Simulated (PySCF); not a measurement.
Method: PBE-D3(BJ)/def2-TZVP // B3LYP-D3(BJ)/def2-SVP run with PySCF. All species are isolated molecules in the gas phase. One relaxed conformer stands for a flexible species; it need not be the lowest. Excitations are Tamm–Dancoff values on a coarser integration grid. The basis has no diffuse functions, so Rydberg states are missing or too high.

Reference species (SMILES): `C[N]([Al]([N](C)C)[N](C)C)C` (neutral, multiplicity 1).

| Item | Result |
|---|---|
| S1–T1 gap (TDA) | 0.14 eV |
| S1 oscillator strength | 0.001 |
| HOMO | -4.65 eV |
| HOMO–LUMO gap | 4.12 eV |

Changed species: `[Al]([I])([I])[I]` (3 of 3 N(CH3)2 replaced by I; the reference has 0 of 3 N(CH3)2 replaced by I).

Q: Give the shifts of the S1–T1 gap (TDA), S1 oscillator strength, HOMO and HOMO–LUMO gap.

A: the S1–T1 gap (TDA) increases by 0.10 eV, to 0.24 eV; the S1 oscillator strength is nearly the same; the HOMO decreases by 1.97 eV, to -6.62 eV; the HOMO–LUMO gap decreases by 0.27 eV, to 3.85 eV.
